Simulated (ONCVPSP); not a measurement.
**Plane-wave convergence, ONCV potential for actinium**

```json
{"Element": "actinium (Ac)", "Generator": "ONCVPSP 4.0.1", "Type": "optimised norm-conserving Vanderbilt (ONCV)", "Functional": "PBE", "Relativity": "scalar-relativistic", "Frozen core": "[Xe] 4f14 5d10", "Valence charge": "11", "Reference configuration": "6s2 6p6 6d1 (charge +2)", "Partial waves": "6s: rc 1.80 bohr, ncon 5, nbas 8, qcut 2.8 1/bohr, 1 projector; 6p: rc 2.30 bohr, ncon 5, nbas 8, qcut 4.2 1/bohr, 2 projectors, debl 0.7 Ha; 6d: rc 4.00 bohr, ncon 4, nbas 8, qcut 3.5 1/bohr, 2 projectors, debl 3.7 Ha; f scattering state at 0.18 Ha: rc 4.25 bohr, ncon 3, nbas 6, qcut 2.8 1/bohr, 2 projectors, debl 2.3 Ha", "Local potential": "polynomial inside 1.25 bohr (lpopt 5, dvloc0 0 Ha)", "Core correction": "Teter function fitted to the true core (icmod 2), fcfact 0.55"}
```

In the p channel the program set the typed energies aside and used -1.194, 0.250 Ha. In the f channel the program set the typed energies aside and used -0.446, 0.050 Ha.

**Question.** For each optimised wave give the share of its norm inside rc, the residual kinetic energy above qcut (Ha) and the cutoffs (Ha) for errors of 10, 1, 0.1 and 0.01 mHa per electron.

**Answer.**

```json
{"wave": "6s", "norm inside rc": "0.689", "residual KE": "1.6e-01", "10 mHa": "34.4", "1 mHa": "46.4", "0.1 mHa": "53.3", "0.01 mHa": "59.0"}
{"wave": "6p", "norm inside rc": "0.740", "residual KE": "2.9e-03", "10 mHa": "6.8", "1 mHa": "16.8", "0.1 mHa": "33.7", "0.01 mHa": "38.7"}
{"wave": "p projector 2", "norm inside rc": "0.068", "residual KE": "1.7e-03", "10 mHa": "5.2", "1 mHa": "9.6", "0.1 mHa": "20.4", "0.01 mHa": "34.6"}
{"wave": "6d", "norm inside rc": "0.843", "residual KE": "8.5e-07", "10 mHa": "2.9", "1 mHa": "3.9", "0.1 mHa": "4.8", "0.01 mHa": "5.4"}
{"wave": "d projector 2", "norm inside rc": "0.172", "residual KE": "4.6e-04", "10 mHa": "5.3", "1 mHa": "5.9", "0.1 mHa": "9.1", "0.01 mHa": "16.3"}
{"wave": "f projector 1", "norm inside rc": "0.980", "residual KE": "7.5e-03", "10 mHa": "4.1", "1 mHa": "9.1", "0.1 mHa": "17.9", "0.01 mHa": "42.0"}
{"wave": "f projector 2", "norm inside rc": "0.215", "residual KE": "3.0e-02", "10 mHa": "5.2", "1 mHa": "11.4", "0.1 mHa": "18.1", "0.01 mHa": "37.6"}
```

The occupied waves need 46 Ha and 53 Ha for 1 and 0.1 mHa. Note: ghosts flagged at negative energy: s at -232.1 eV, p at -22.7 eV, f at -8.1 eV; GHOST(+) flagged for d at 83.0 eV. A true bound ghost makes a file unfit for plane-wave use. 2 of 4 tests not solved or not reliable.

The ONCVPSP run behind this took 5.5 s of wall time on one thread (processor not recorded).
